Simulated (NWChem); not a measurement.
|  | SMILES | formula | geometry optimised at |
|---|---|---|---|
| A | [SiH3][PbH] | PbSiH4, singlet | PBE0/def2-SVP |
| B | [F][Al]([SiH3])[SiH3] | AlSi2H6F | B3LYP/6-31G* (spherical d) |
| C | [O]=[W]([OH])([F])([F])[F] | WHO2F3 | PBE0/def2-SVP |
| D | [CH3][Sn][Cl] | CH3ClSn, singlet | PBE0/def2-SVP |

### Question
Rank by dipole moment, lowest first, as NWChem gives it at N12/def2-SVP; def2 core potentials past Kr. Flexible species stand in one conformer each, which need not be the lowest.

### Answer
B (1.07 D), A (1.96 D), D (2.67 D), C (3.43 D)
